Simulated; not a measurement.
Q: Coulomb parameter of the 5d shell of the iridium ion Ir2+ in the model configuration [Xe] 4f14 5d5.5 6s1.5, as a second difference U = [E(n + 0.5) + E(n - 0.5) - 2 E(n)] / (0.5)^2 with all orbitals relaxed. "Bare": the charge of the atom changes with n. "Screened": the 6s shell takes up the change at fixed total charge, which measures U(5d,5d) + U(6s,6s) - 2 U(5d,6s). Calculated with a radial shooting solver on a logarithmic mesh with Libxc functionals: scalar-relativistic Kohn-Sham, BLYP, spin-unpolarised, spherical densities, point nucleus. Estimate both.

A: U(bare) = 12.319 eV, U(screened by 6s) = 1.275 eV, against the Slater integral F0(5d,5d) = 15.720 eV with frozen orbitals.

Timing: 5 timed runs behind this needed 0.18 s of wall time each, on one thread (processor not recorded).
